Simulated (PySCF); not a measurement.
A PySCF script (with the pyscf-properties extension) for the NMR shieldings of SMILES C=[CH][Ge@@H]([F])[N](C)C, C$_{4}$H$_{10}$FGeN, on a GFN2-xTB geometry:

```python
import basis_set_exchange as bse
import numpy as np
from pyscf import gto, dft
from pyscf.prop import nmr

atoms = """
C     3.069910    0.243073    0.557478
C     2.044709    0.347211   -0.271178
Ge    0.505785   -0.862635   -0.237902
F     0.868463   -2.011129    1.093465
N    -1.045203    0.039741    0.040983
C    -2.323807   -0.625598   -0.083992
C    -1.096202    1.169650    0.942972
H     3.104566   -0.535886    1.302674
H     3.909515    0.922106    0.528403
H     2.020145    1.129904   -1.016932
H     0.238722   -1.828242   -1.366303
H    -3.069648    0.079781   -0.462704
H    -2.232163   -1.453006   -0.787651
H    -2.678564   -1.021297    0.875022
H    -0.112977    1.637366    0.994281
H    -1.817919    1.904549    0.573758
H    -1.392330    0.876442    1.957177
"""
names = dict.fromkeys(["C", "Ge", "F", "N", "H"], "pcSseg-1")
basis = {el: gto.basis.parse(bse.get_basis(n, elements=[el], fmt="nwchem")) for el, n in names.items()}
mol = gto.M(atom=atoms, basis=basis, charge=0, verbose=0)
mf = dft.RKS(mol, xc="PBE0")
mf.grids.level = 2
mf.grids.alignment = dft.numint.BLKSIZE   # the property module wants whole blocks of grid points
mf.conv_tol = 1e-9
mf.kernel()

calc = nmr.RKS(mf)   # GIAO
C = mf.mo_coeff
Co = C[:, mf.mo_occ > 0]
resp = mf.gen_response(singlet=True, hermi=2)
def vind(x):   # induced exchange potential for any number of trial vectors
    d = np.einsum("pi,xij,qj->xpq", C, 2 * x.reshape(-1, C.shape[1], Co.shape[1]), Co, optimize=True)
    return np.einsum("xpq,pi,qj->xij", resp(d - d.transpose(0, 2, 1)), C, Co, optimize=True).ravel()
mo1, _ = nmr.rhf.solve_mo1(calc, with_cphf=vind)
sigma = calc.kernel(mo1)
for i, s in enumerate(sigma):   # ppm
    w = np.linalg.eigvalsh((s + s.T) / 2)
    print("%2d %-2s iso %8.1f  s11 %8.1f  s22 %8.1f  s33 %8.1f" % (i, mol.atom_pure_symbol(i), w.mean(), *w))
```

Question: What does it print?

Answer: 
```
 0 C  iso     39.8  s11    -89.2  s22     36.6  s33    171.9
 1 C  iso     49.6  s11    -58.7  s22     46.8  s33    160.9
 2 Ge iso   1297.9  s11   1224.8  s22   1305.8  s33   1363.0
 3 F  iso    371.1  s11    316.3  s22    393.3  s33    403.7
 4 N  iso    211.5  s11    166.2  s22    211.0  s33    257.3
 5 C  iso    143.6  s11    120.0  s22    126.2  s33    184.6
 6 C  iso    145.1  s11    121.3  s22    130.1  s33    183.8
 7 H  iso     25.1  s11     21.1  s22     23.4  s33     30.9
 8 H  iso     24.9  s11     21.6  s22     24.6  s33     28.6
 9 H  iso     25.5  s11     23.8  s22     24.3  s33     28.4
10 H  iso     26.2  s11     19.7  s22     21.3  s33     37.5
11 H  iso     29.0  s11     24.4  s22     26.4  s33     36.3
12 H  iso     28.5  s11     23.7  s22     27.1  s33     34.8
13 H  iso     28.8  s11     23.9  s22     26.8  s33     35.9
14 H  iso     28.6  s11     22.6  s22     29.1  s33     33.9
15 H  iso     29.2  s11     24.8  s22     26.3  s33     36.4
16 H  iso     29.0  s11     24.3  s22     26.8  s33     36.0
```

These numbers come from an equivalent density-fitted implementation of the same equations, which agrees with the script to about 0.01 ppm for H and up to a few tenths of a ppm for heavy atoms, so last digits may differ.

Relativistic effects, spin–orbit coupling among them, are left out; they matter for Ge and for the light atoms bonded to it.

Size and cost of the density-fitted run: 193 basis functions, 39 s wall time on 1 thread of an Arm Neoverse V2, shared host; peak memory 0.91 GiB.
